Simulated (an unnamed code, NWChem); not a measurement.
**Ligand exchange: SiH(CH3)(OH)2 + SiH3(InH2) → SiH(OH)2(SiH3) + InH2(CH3)**

Species: SiH(CH3)(OH)2, singlet; SiH3(InH2), singlet; SiH(OH)2(SiH3), singlet; InH2(CH3), singlet. The partners trade CH3 for SiH3: Si–CH3 and In–SiH3 bonds give way to Si–SiH3 and In–CH3.

Shapes, held fixed at every level: PBE0-D4/def2-TZVP. Flexible molecules stand in one conformer, not always the lowest. Programs: the unnamed code. Electronic energies: no zero-point or thermal term.

| level | kind | ΔE (kJ/mol) | less CCSD(T)/def2-TZVPP |
| --- | --- | --- | --- |
| HF/def2-SVP | Hartree–Fock | +82.8 | +15.7 |
| HF/def2-TZVPP | Hartree–Fock | +76.0 | +8.9 |
| PBE-D4/def2-TZVPP | GGA | +64.3 | -2.8 |
| B3LYP-D4/def2-TZVPP | global hybrid | +67.9 | +0.8 |
| BHLYP-D4/def2-TZVPP | global hybrid | +72.7 | +5.6 |
| PBE0-D4/def2-TZVPP | global hybrid | +69.1 | +2.0 |
| wB97X-V/def2-TZVPP | range-separated hybrid | +67.5 | +0.4 |
| CCSD(T)/def2-TZVPP | coupled cluster or CI | +67.1 | 0.0 |

The highest level, CCSD(T)/def2-TZVPP, gives ΔE = +67.1 kJ/mol; the levels span +64.3 to +82.8. The column of differences is taken from that level and isn't an error. No measured value is set beside it here. For atoms past krypton def2 sets carry core potentials with scalar relativity. Outer-core shells of In are correlated, in sets that cover them unevenly.

The unnamed code was a development build.
